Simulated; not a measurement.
Reactions of Cl2H4O4W, SMILES `[OH][W]([OH])([OH])([OH])([Cl])[Cl]`.

Isolated molecules relaxed with PBE0-D4/def2-TZVP; ΔE leaves out vibrations. CCSD(T)/CBS is the MP2 limit (def2-TZVPP, def2-QZVPP) plus CCSD(T) − MP2 in def2-TZVPP, frozen cores. This one scheme is used for every species. Double bonds are as drawn, so ΔE can hold a change between cis and trans. DFT in def2-TZVPP. B3LYP here is the variant with VWN-RPA as its local correlation; programs differ in this. def2 core potentials past Kr. For Ge, Ti, W outer-core shells are correlated without core-valence functions, which leaves a few kJ/mol of doubt a bond. Scalar relativity is left out up to krypton. Each species was taken in one conformer, which may not be the lowest.

```json
{"reaction": "`[OH][W]([OH])([OH])([OH])([Cl])[Cl]` + `[F][Ge]([F])([F])[F]` → `[OH][W]([OH])([OH])([OH])([F])[Cl]` + `[F][Ge]([F])([F])[Cl]`", "CCSD(T)/CBS(def2) (eV)": "?"}
{"reaction": "`[OH][W]([OH])([OH])([OH])([Cl])[Cl]` + CH₃OH → `C[O][W]([OH])([OH])([OH])([OH])[Cl]` + HCl", "CCSD(T)/CBS(def2) (eV)": "-0.12"}
{"reaction": "`[OH][W]([OH])([OH])([OH])([Cl])[Cl]` + `COB(N)S` → `C[O][W]([OH])([OH])([OH])([OH])[Cl]` + `NB(S)Cl`", "CCSD(T)/CBS(def2) (eV)": "0.17"}
{"reaction": "`[OH][W]([OH])([OH])([OH])([Cl])[Cl]` + H–F → `[OH][W]([OH])([OH])([OH])([F])[Cl]` + HCl", "CCSD(T)/CBS(def2) (eV)": "-0.19"}
{"reaction": "`[OH][W]([OH])([OH])([OH])([Cl])[Cl]` + HCl → `[OH][W]([OH])([OH])([Cl])([Cl])[Cl]` + H₂O", "CCSD(T)/CBS(def2) (eV)": "-0.01"}
{"reaction": "`[OH][W]([OH])([OH])([OH])([Cl])[Cl]` + `C[C@@]12[C@H]3[C@H]4[C@H]5[C@@H]1[TiH]45321678([Cl])[C@@H]2[C@H]1[C@H]6[C@@]7(C)[C@@H]28` → `[OH][W]([OH])([OH])([Cl])([Cl])[Cl]` + `C[C@@]12[C@H]3[C@H]4[C@H]5[C@@H]1[TiH]45321678([OH])[C@@H]2[C@H]1[C@H]6[C@@]7(C)[C@@H]28`", "CCSD(T)/CBS(def2) (eV)": "0.66"}
{"reaction": "`[OH][W]([OH])([OH])([OH])([Cl])[Cl]` + `Cl/C=C/CCl` → `[OH][W]([OH])([OH])([Cl])([Cl])[Cl]` + `OC/C=C/Cl`", "CCSD(T)/CBS(def2) (eV)": "?"}
{"reaction": "`[OH][W]([OH])([OH])([OH])([Cl])[Cl]` + H–F → `[OH][W]([OH])([OH])([F])([Cl])[Cl]` + H₂O", "CCSD(T)/CBS(def2) (eV)": "-0.14"}
{"reaction": "`[OH][W]([OH])([OH])([OH])([Cl])[Cl]` + `[BH2][GeH]([CH3])[F]` → `[OH][W]([OH])([OH])([F])([Cl])[Cl]` + `[BH2][GeH]([CH3])[OH]`", "CCSD(T)/CBS(def2) (eV)": "?"}
```

Fill in the missing values. (An estimate is asked.)

The calculation gave: `[OH][W]([OH])([OH])([OH])([Cl])[Cl]` + `[F][Ge]([F])([F])[F]` → `[OH][W]([OH])([OH])([OH])([F])[Cl]` + `[F][Ge]([F])([F])[Cl]`: -0.34 eV; `[OH][W]([OH])([OH])([OH])([Cl])[Cl]` + `Cl/C=C/CCl` → `[OH][W]([OH])([OH])([Cl])([Cl])[Cl]` + `OC/C=C/Cl`: +0.27 eV; `[OH][W]([OH])([OH])([OH])([Cl])[Cl]` + `[BH2][GeH]([CH3])[F]` → `[OH][W]([OH])([OH])([F])([Cl])[Cl]` + `[BH2][GeH]([CH3])[OH]`: +0.25 eV.

Largest T1 diagnostic: 0.022, for `[OH][W]([OH])([OH])([Cl])([Cl])[Cl]`.

Wall-clock times of runs on species here (2 to 30 atoms): PBE0-D4/def2-TZVPP single point (19 runs), 0.15 to 12 s each on 2 to 11 threads, plus one NVIDIA H100 GPU for 6 of the runs; MP2/def2-QZVPP single point (13 runs), 5.5 to 29 s each on 2 to 11 threads, plus one NVIDIA H100 GPU for 7 of the runs; CCSD(T)/def2-TZVPP single point (19 runs), 0.25 s to 6.1 min each on 2 to 11 threads, plus one NVIDIA H100 GPU for 8 of the runs; PBE0-D4/def2-TZVP vibrational analysis (13 runs), 0.8 s to 6.1 min each on 2 to 4 threads, plus one NVIDIA H100 GPU for 5 of the runs. They ran on various AMD EPYC, Arm Neoverse and Intel Xeon processors (where recorded). Some hosts and some GPUs were shared with other jobs. The program was a development build.
